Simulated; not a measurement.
One elementary step

Start structure (GaNH6O2, singlet), relaxed at PBE0-D4/def2-TZVP:

Ga1  (-0.120, -0.497, -0.411)
N2  (1.351, 0.577, -0.429)
O3  (-0.222, -1.991, 0.546)
O4  (-1.608, -0.123, -1.309)
H5  (-0.743, 1.218, 1.782)
H6  (-1.374, 0.823, 1.857)
H7  (2.243, 0.222, -0.125)
H8  (1.472, 1.261, -1.157)
H9  (0.569, -2.184, 1.052)
H10  (-1.568, 0.694, -1.807)
(Å)

The step: GaNH₄O₂ ([NH2][Ga]([OH])[OH]) + H₂ → GaH₃O₂ ([OH][GaH][OH]) + NH₃ (still joined by a long Ga–N bond); bonds formed: Ga1–H6, N2–H5; bonds broken: H5–H6; bonds weakened to dative contacts: Ga1–N2. Basis: def2-TZVPP and def2-QZVPP; cores frozen in the correlated methods. Filled d shells of the heavier atoms are correlated. The def2 sets are not built for correlating such inner shells, so the correlated values are less sure here. Extrapolation: Hartree–Fock as exp(−7.88 √X), correlation as X^−2.97. Energies below are by CCSD(T) at an estimated basis limit (MP2 extrapolated from triple and quadruple zeta, plus CCSD(T) − MP2 in triple zeta).

(1) What are the electronic barrier and the energy of the step, from the start structure to the end structure? (An estimate is asked for; the value comes from the calculation.)

T1 diagnostic: at most 0.014.

Results:

(1) Computed: Barrier 27.47 kcal/mol; step energy -20.85 kcal/mol (downhill); reverse barrier, their difference, 48.32 kcal/mol. Barrier and step energy count from the start structure, the reverse barrier from the end structure.

The saddle point: One imaginary mode of 1310i cm⁻¹.
```tsv
pair	start (Å)	saddle (Å)	end (Å)
Ga1–H6	2.91	1.90	1.56
N2–H5	3.11	1.40	1.01
Ga1–N2	1.82	1.96	2.11
H5–H6	0.75	1.00	3.14
```

Zero-point energy (harmonic, PBE0-D4): ZPE is 40.27 kcal/mol at the start and 41.10 kcal/mol at the saddle, so the barrier goes from 27.47 to 28.30 kcal/mol.

Labels in which every atom is bracketed show which atoms are joined, not bond orders.

For scale, one of the runs: CCSD(T)/def2-TZVPP, 225 basis functions, launched by `dft run in.yaml --threads 4 --pin off --events-out ev --progress --plain --max-ram 9574MiB`. The run took 2 min on 4 CPU threads of an Arm Neoverse V1 (shared host), with 3.9 GiB of host memory at its peak.
